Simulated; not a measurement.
## Ligand exchange: Sc(CH3)2(NH2) + H3NO → Sc(CH3)2(OH) + N2H4

Species: Sc(CH3)2(NH2), singlet; H3NO (hydroxylamine) `NO`, singlet; Sc(CH3)2(OH), singlet; N2H4 (hydrazine) `NN`, singlet. The partners trade NH2 for OH: Sc–NH2 and N–OH bonds give way to Sc–OH and N–NH2.

Shapes, held fixed at every level: PBE0-D4/def2-TZVP. Flexible molecules stand in one conformer, not always the lowest. Programs: an electronic-structure code. Electronic energies: no zero-point or thermal term.

| level | kind | ΔE (kJ/mol) | less CCSD(T)/def2-TZVPP |
| --- | --- | --- | --- |
| HF/def2-SVP | Hartree–Fock | -144.9 | -16.1 |
| PBE-D4/def2-TZVPP | GGA | -117.7 | +11.1 |
| r2SCAN-D4/def2-TZVPP | meta-GGA | -122.4 | +6.4 |
| BHLYP-D4/def2-TZVPP | global hybrid | -133.5 | -4.7 |
| wB97X-V/def2-TZVPP | range-separated hybrid | -129.7 | -0.9 |
| MP2/def2-TZVPP | perturbation theory | -136.2 | -7.4 |
| CCSD/def2-TZVPP | coupled cluster or CI | -131.3 | -2.5 |
| CCSD(T)/def2-TZVPP | coupled cluster or CI | -128.8 | 0.0 |

The highest level, CCSD(T)/def2-TZVPP, gives ΔE = -128.8 kJ/mol; the levels span -144.9 to -117.7. The column of differences is taken from that level and isn't an error. No measured value is set beside it here. Outer-core shells of Sc are correlated, in sets that cover them unevenly.

Run times: 26 timed runs behind this (inputs of 5 to 12 atoms) needed 0.35 s to 4.2 min of wall time each (median 2.7 s), on 2 to 4 threads of various AMD EPYC and Arm Neoverse processors (where recorded). Some hosts were shared, and the program was a development build.
